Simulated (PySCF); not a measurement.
Isomers of C6H8O2, one GFN2-xTB conformer each. Single-point energies are computed at PBE0/pcSseg-1 (PySCF, gas phase, no added dispersion term), electronic only.

```csv
SMILES,GFN2-xTB relative energy (kJ/mol)
CC(C)C#CC(=O)O,127.0
C=CC(=O)OC1CC1,122.2
C=CCOC(=O)C=C,153.3
C/C=C\C=C\C(=O)O,93.6
CC[C@H]1C=COC1=O,0.0
```

Conformers: `[CH3:1][CH:2]([CH3:3])[C:4]#[C:5][C:6](=[O:7])[OH:8]` with C5–C6–O8–H 180°; `[CH2:1]=[CH:2][C:3](=[O:4])[O:5][CH:6]1[CH2:7][CH2:8]1` with C1–C2–C3–O4 -1°, C2–C3–O5–C6 180°, C3–O5–C6–C7 -144°; `[CH2:1]=[CH:2][CH2:3][O:4][C:5](=[O:6])[CH:7]=[CH2:8]` with C1–C2–C3–O4 134°, C2–C3–O4–C5 177°, C3–O4–C5–O6 0°, O4–C5–C7–C8 -178°; `[CH3:1]/[CH:2]=[CH:3]\[CH:4]=[CH:5]\[C:6](=[O:7])[OH:8]` with C2–C3–C4–C5 180°, C4–C5–C6–O7 180°, C5–C6–O8–H 180°; `[CH3:1][CH2:2][C@H:3]1[CH:4]=[CH:5][O:6][C:7]1=[O:8]` with C1–C2–C3–C4 176°.

Question: What does PBE0/pcSseg-1 give for the same structures?

Answer: 
```csv
SMILES,PBE0/pcSseg-1 E (Eh),PBE0/pcSseg-1 (kJ/mol),GFN2-xTB (kJ/mol),point group
CC[C@H]1C=COC1=O,-383.41189,0.0,0.0,C1
C/C=C\C=C\C(=O)O,-383.40872,8.3,93.6,Cs
C=CCOC(=O)C=C,-383.37770,89.8,153.3,C1
C=CC(=O)OC1CC1,-383.37361,100.5,122.2,near Cs
CC(C)C#CC(=O)O,-383.37359,100.6,127.0,C1
```

Both levels put the same isomer lowest; measured from each level's own lowest isomer, the values differ by up to 85.3 kJ/mol (C/C=C\C=C\C(=O)O: 93.6 against 8.3). As drawn, the lowest has a C=C bond outside aromatic rings, which the highest lacks; the highest has a C≡C bond and an O–H bond, which the lowest lacks. Neighbours about 10 kJ/mol apart or less (CC[C@H]1C=COC1=O and C/C=C\C=C\C(=O)O; C=CC(=O)OC1CC1 and CC(C)C#CC(=O)O) can change places with a better method, another conformer or zero-point energy.

Question: Which frontier levels, dipoles and rotational constants go with these structures?

Answer: 
```csv
SMILES,"HOMO (eV, PBE0/pcSseg-1)",LUMO (eV),dipole (D),"A, B, C (MHz)"
CC[C@H]1C=COC1=O,-7.29,-0.57,3.83,"3551, 1888, 1323"
C/C=C\C=C\C(=O)O,-7.02,-1.86,3.64,"5966, 844.1, 742.9"
C=CCOC(=O)C=C,-7.83,-1.34,1.58,"7603, 888.8, 815.8"
C=CC(=O)OC1CC1,-7.82,-1.33,1.76,"6635, 1045, 971.9"
CC(C)C#CC(=O)O,-7.88,-1.08,2.64,"4779, 883.2, 773.5"
```

Question: As an exercise, what shares would exp(−E/RT) give at 1000 K from these electronic energies alone (no entropy, no degeneracies)?

Answer: RT = 8.314 kJ/mol: CC[C@H]1C=COC1=O 73.1 %, C/C=C\C=C\C(=O)O 26.9 %, C=CCOC(=O)C=C under 0.1 %, C=CC(=O)OC1CC1 under 0.1 %, CC(C)C#CC(=O)O under 0.1 %.

Run times: 5 timed runs behind this (PBE0/pcSseg-1 NMR shielding; inputs of 16 atoms) took 15 to 45 s of wall time each (median 17 s), on one thread of various AMD EPYC and Arm Neoverse processors. The hosts were shared with other jobs.
